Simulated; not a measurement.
def2 core potentials replace the inner electrons of In. The geometry has C3v symmetry (within 0.05 Å) and had no frequency check at the DFT level, so a distortion to lower symmetry isn't ruled out.

Z-matrix (Å, degrees):
```
N
In 1 2.1433
In 1 2.1433 2 109.53
In 1 2.1434 2 109.58 3 120.19
N 2 2.1569 1 108.64 3 58.02
H 5 1.0346 2 109.21 1 177.71
N 3 2.1571 1 108.61 2 178.31
H 7 1.0346 3 109.22 1 177.63
N 4 2.1571 1 108.61 2 58.05
H 9 1.0346 4 109.25 1 177.72
N 2 2.1572 1 108.60 3 -178.24
H 11 1.0345 2 109.23 1 -177.69
N 4 2.1572 1 108.60 2 -178.23
H 13 1.0346 4 109.23 1 -177.70
N 3 2.1573 1 108.61 2 -58.06
H 15 1.0346 3 109.18 1 -177.66
In 9 2.1711 10 107.43 4 -128.64
H 17 1.7346 9 120.40 10 -46.47
In 5 2.1712 6 107.45 2 -128.68
H 19 1.7347 5 120.40 6 -46.40
In 7 2.1712 8 107.46 3 -128.63
H 21 1.7347 7 120.44 8 -46.37
N 2 2.2289 1 107.56 3 -60.11
H 23 1.0354 2 106.66 1 -179.99
In 23 2.1926 24 105.78 2 -123.32
H 25 1.7438 23 116.68 24 -56.60
In 23 2.1927 24 105.77 25 -113.38
H 27 1.7438 23 116.69 24 56.69
N 27 2.1927 28 116.64 23 -119.14
H 29 1.0354 27 105.76 28 -56.68
In 29 2.1926 30 105.79 27 -113.42
H 31 1.7437 29 116.73 30 56.63
N 31 2.1927 32 116.63 29 -119.16
H 33 1.0354 31 105.76 32 -56.57
N 27 2.2171 28 110.95 29 -120.32
H 35 1.0324 27 108.23 28 -55.66
H 35 1.0324 36 103.62 27 -114.65
N 31 2.2173 32 110.87 33 -120.52
H 38 1.0323 31 108.27 32 55.55
H 38 1.0324 39 103.61 31 114.69
N 25 2.2174 26 110.88 23 -120.45
H 41 1.0324 25 108.16 26 -55.99
H 41 1.0324 42 103.62 25 -114.72
In 1 2.2573 2 109.37 5 -61.89
N 44 2.1671 1 106.27 2 179.97
N 44 2.1671 45 112.49 7 86.88
N 44 2.1672 45 112.46 7 -144.85
In 45 2.1713 44 114.46 46 52.87
H 48 1.7441 45 119.35 44 174.56
N 48 2.1675 49 117.68 7 115.97
H 50 1.0348 48 107.02 49 -46.65
In 50 2.1674 51 107.07 48 131.17
H 52 1.7441 50 117.65 51 46.73
In 46 2.1713 44 114.49 45 -178.88
H 54 1.7440 46 119.40 44 174.66
N 54 2.1674 55 117.63 5 116.05
H 56 1.0348 54 107.06 55 -46.68
In 56 2.1676 57 107.02 54 131.20
H 58 1.7441 56 117.62 57 46.63
In 45 2.1714 44 114.48 46 178.81
H 60 1.7440 45 119.32 44 -174.54
N 60 2.1675 61 117.73 13 -116.00
H 62 1.0348 60 107.06 61 46.65
In 62 2.1675 63 107.06 60 -131.23
H 64 1.7440 62 117.72 63 -46.67
In 46 2.2284 44 108.90 45 64.11
H 66 1.7465 46 112.46 44 -179.95
N 66 2.1912 67 114.38 46 117.01
H 68 1.0363 66 104.47 67 59.86
In 68 2.1912 69 104.48 66 -126.13
H 70 1.7463 68 114.37 69 -59.94
N 70 2.1913 71 114.36 47 116.95
H 72 1.0363 70 104.51 71 59.85
In 72 2.1914 73 104.49 70 -126.10
H 74 1.7464 72 114.35 73 -59.90
N 74 2.1913 75 114.38 45 116.93
H 76 1.0363 74 104.48 75 59.95
In 68 2.2352 69 103.01 66 116.93
H 78 1.7487 68 108.50 69 -71.21
H 78 1.7487 79 127.77 56 123.64
In 76 2.2354 77 102.99 74 117.00
H 81 1.7487 76 108.51 77 71.23
H 81 1.7487 82 127.79 50 -123.69
In 72 2.2355 73 102.98 74 -116.99
H 84 1.7485 72 108.52 73 71.14
H 84 1.7488 85 127.77 62 -123.69
```
Charge 0, multiplicity 1.

### Question
Give the LUMO, vertical electron affinity (Delta-SCF), HOMO–LUMO gap, total energy, vertical ionisation energy (Delta-SCF), HOMO and dipole moment at the level PBE-D3(BJ)/def2-SVP.

### Answer

| Quantity | Result |
|---|---|
| LUMO | -3.03 eV |
| vertical electron affinity (Delta-SCF) | 1.78 eV |
| HOMO–LUMO gap | 2.25 eV |
| total energy | -147251.29 eV |
| vertical ionisation energy (Delta-SCF) | 6.68 eV |
| HOMO | -5.28 eV |
| dipole moment | 21.35 D |
